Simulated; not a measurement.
The rubidium ion Rb13+, 24 electrons, occupied as [Ar] 3d6.

Calculated with a radial shooting solver on a logarithmic mesh with Libxc functionals: Dirac Kohn-Sham, PBE, spin-unpolarised, spherical densities, point nucleus; open shells fill j = l - 1/2 first.

Energy parts (hartree):
total: -2907.30806
kinetic: 2992.94824
electron-nucleus: -6707.47618
Hartree: 896.46690
exchange-correlation: -89.24702

Orbitals (lengths in bohr, moments of r in powers of bohr; r(max) is where P^2 peaks):
orbital  occ.  eigenvalue (hartree)      <r>   r(max)
1s1/2       2             -565.5696  0.04029  0.02628
2s1/2       2             -87.00703   0.1772   0.1496
2p1/2       2             -80.18080   0.1520   0.1172
2p3/2       4             -77.94112   0.1560   0.1206
3s1/2       2             -22.77693   0.4867   0.4403
3p1/2       2             -20.32744   0.4805   0.4271
3p3/2       4             -19.94235   0.4889   0.4349
3d3/2       4             -15.75433   0.4601   0.3677
3d5/2       2             -15.68190   0.4626   0.3699
4s1/2       0              -9.58974    1.059    1.020
4p1/2       0              -8.73118    1.092    1.050
4p3/2       0              -8.63139    1.104    1.063
4d3/2       0              -7.24352    1.160    1.110
4d5/2       0              -7.22505    1.163    1.113
4f5/2       0              -5.89433    1.187    1.048
4f7/2       0              -5.89175    1.188    1.049

The highest occupied level is 3d5/2 at -426.73 eV. Summed over all electrons, <r^2> = 3.950 bohr^2, which gives a Langevin (diamagnetic) susceptibility term of -3.13 x 10^-6 cm^3/mol. For comparison, the ionisation energy in NIST's Atomic Spectra Database is 443 eV (theoretical). In exact Kohn-Sham theory the highest level is minus the ionisation energy, but local and semilocal functionals leave it too shallow, through self-interaction and a potential that decays too fast; potentials with the right tail come closer.

Beside tabulated values, note that spin-unpolarised runs miss the spin-polarisation part of the exchange energy of open shells.

Time and hardware: the calculation behind this took 0.09 s on one thread (processor not recorded).
